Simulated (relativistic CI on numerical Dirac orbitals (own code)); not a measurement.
## What each ingredient does to the levels of Ac¹³⁺

Base calculation: Dirac-Coulomb-Breit CI, separate exchange-only KLI orbitals for each configuration, a model potential for QED, unscaled Slater integrals.

Configuration list (outside the closed core [Kr] 4d10 4f14): 5s²5p⁶5d⁸, 5s²5p⁶5d⁷5f, 5s²5p⁵5d⁹, 5s²5p⁶5d⁷6s, 5s²5p⁶5d⁷6p, 5s²5p⁶5d⁷5g, 5s5p⁶5d⁹, 5s²5p⁶5d⁶6s6p, 5s²5p⁵5d⁸5f, 5s²5p⁶5d⁶5f6s, 5s²5p⁶5d⁷6d, 5s²5p⁶5d⁷7s, 5s²5p⁵5d⁸5g, 5s²5p⁵5d⁸6s, 5s²5p⁶5d⁷7p, 5p⁶5d¹⁰, 5s²5p⁶5d⁷6f, 5s5p⁶5d⁸5f, 5s²5p⁶5d⁷7d, 5s²5p⁶5d⁶5g6p, 5s²5p⁵5d⁸6p, 5s²5p⁶5d⁷8s, 5s²5p⁶5d⁷6g, 5s²5p⁶5d⁷8p, 5p⁶5d⁹5f, 5s²5p⁶5d⁶6s², 5s²5p⁶5d⁵5f6s², 5s²5p⁶5d⁵6s²6p, 5s²5p⁶5d⁵5g6s². Double excitations out of closed p, d and f shells are left out; levels of such configurations are missing from the list, as are those of other unlisted configurations, and high levels can miss mixing partners. Some configurations lack a partner that the ground configuration has and come out too high, among them 5s²5p⁵5d⁸5f, 5s²5p⁵5d⁸5g, 5s²5p⁵5d⁸6s, 5s²5p⁵5d⁸6p.

Variants: (1) P86 correlation estimate; (2) QED terms removed; (3) one mean potential for all configurations. Shifts of the energy above 5s²5p⁶5d⁸ ³F4, in cm⁻¹, for the lowest level and the first level of each name with at least 55 % of one term (blank where a level changes its place among those of its configuration and J or its character, or is not in the variant):

```csv
Level,Base,Δ(1),Δ(2),Δ(3)
5s²5p⁶5d⁸ ³F4,0,0,0,0
5s²5p⁶5d⁸ ³P0,45207,+9,-15,-33
5s²5p⁶5d⁸ ³F3,51376,-4,-129,-41
5s²5p⁶5d⁸ ³P1,72358,+16,-130,-42
5s²5p⁶5d⁸ ¹G4,75929,+10,-126,-41
5s²5p⁶5d⁸ ¹S0,160394,0,-242,-133
5s²5p⁶5d⁷6s ⁵F5,514141,+7035,-1532,-449
5s²5p⁶5d⁷6s ⁵F4,566566,+7035,-1646,-210
5s²5p⁶5d⁷6s ³H6,595234,+7037,-1648,-293
5s²5p⁶5d⁷6s ³P0,598450,+7038,-1635,-214
5s²5p⁶5d⁷6s ³F2,615542,+7041,-1639,-321
```

At this charge transitions that keep the count of f electrons are usually good to a few per cent. Terms inside the open d or f shell come out 10 to 20 % too wide with unscaled integrals. Levels and lines within the n = 5 or 6 shells can be off by up to 10 % or somewhat more, and those that change n by about 2 %, since core polarisation is missing. Levels that differ in their count of f electrons can be misplaced by several ten thousand cm⁻¹, since the correlation energy of f electrons is missing or only estimated; rates across such gaps can be off by orders of magnitude.

Ionisation energy from one configuration of each of the two ions, the ground ones as tabulated or assumed: base 279.227 eV; P86 correlation estimate 281.012 eV. The NIST ASD value (theoretical) is 279 ± 3 eV.

LS names give the leading component of a level, which can be under half, so a name can repeat, a term be missing and a line seem to break the LS rules.

Time and hardware: 4 timed runs behind this needed 6.3 to 8.1 s of wall time each, on one thread of Intel Xeon 6975P-C (Granite Rapids). The hosts were shared with other jobs.
